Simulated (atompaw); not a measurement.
## Building the PAW (atompaw) potential for phosphorus (PBEsol, scalar-relativistic).

```json
{
  "Element": "phosphorus",
  "Generator": "atompaw 4.2.0.5",
  "Type": "PAW",
  "Functional": "PBEsol",
  "Relativity": "scalar-relativistic",
  "Frozen core": "[Ne]",
  "Valence charge": "5",
  "Reference configuration": "3s2 3p1 (charge +2)",
  "Partial waves": "3s (bound); 3s channel at 0.7 Ry; 3p (bound); 3p channel at 1.9 Ry",
  "Local potential": "bessel scheme, radius 1.70 bohr",
  "Core correction": "smooth core density matched at 1.35 bohr",
  "Augmentation charge": "sinc compensation charge, radius 1.70 bohr; PAW radius 1.85 bohr; waves and projectors: bloechl"
}
```

All-electron outer shells of the reference configuration (PBEsol, scalar-relativistic, ld1.x):

| shell | level (eV) | outermost node (bohr) | outermost maximum (bohr) |
| --- | --- | --- | --- |
| 3s | -33.90 | 0.65 | 1.52 |
| 3p | -24.24 | 0.63 | 1.68 |

Results:

```
Cutoffs needed                                           : 15 Ry and 18 Ry (the cutoffs (Ry, on a coarse ladder) from which the occupation-weighted sum of valence levels, in a spherical-Bessel basis at the reference potential, stays within 10 and 1 mRy of its value at 400 Ry)
Ghost test                                               : no extra level below or beside the all-electron valence levels (s, p, d, f tested) (spherical-Bessel basis up to 400 Ry, 20 bohr box)
Lowest eigenvalue of the overlap operator                : 0.45 (s channel)
Overlap eigenvalues printed by atompaw (projector basis) : 0.0111, 0.0307, 1.53, 3.88
Share of each valence orbital outside the PAW sphere     : 3s 39 %, 3p 51 %
```

Generation and tests took about 0.78 s on one core of a shared server CPU.
